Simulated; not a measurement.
Problem. Coherent X-ray form factor from a spherical all-electron density. Calculated with a radial shooting solver on a logarithmic mesh with Libxc functionals: scalar-relativistic Kohn-Sham, r2SCAN, spin-polarised, spherical densities, finite nucleus; meta-GGA in the generalised Kohn-Sham scheme; Fermi nuclear charge, rms radius of each element as measured or else 0.836 A^(1/3) + 0.57 fm.

| sin(theta)/lambda (1/angstrom) | f0 (electrons) |
|---|---|
| 0.05 | 90.612 |
| 0.1 | 87.114 |
| 0.15 | 82.684 |
| 0.2 | 78.063 |
| 0.25 | 73.573 |
| 0.3 | 69.371 |
| 0.4 | 62.044 |
| 0.5 | 55.976 |
| 0.6 | 50.795 |
| 0.8 | 42.335 |
| 1 | 35.881 |
| 1.25 | 29.678 |
| 1.5 | 24.732 |
| 2 | 17.894 |

The species is in the configuration that NIST lists as its ground one. Which atom or ion scatters so?

Solution. The neptunium ion Np+, [Rn] 5f(up 2, down 2) 7s(up 0.5, down 0.5) 6d(up 1, down 0). Extrapolating in s^2 from the first two rows gives f0(0) = 91.8, near the electron count 92; among species with that count, the fall with angle is slower the higher Z, and the table is that of Z = 93; from so few rows the species is fixed only to a neighbour or two.

Time and hardware: the run behind this took 0.33 s (wall time) on one thread (processor not recorded).
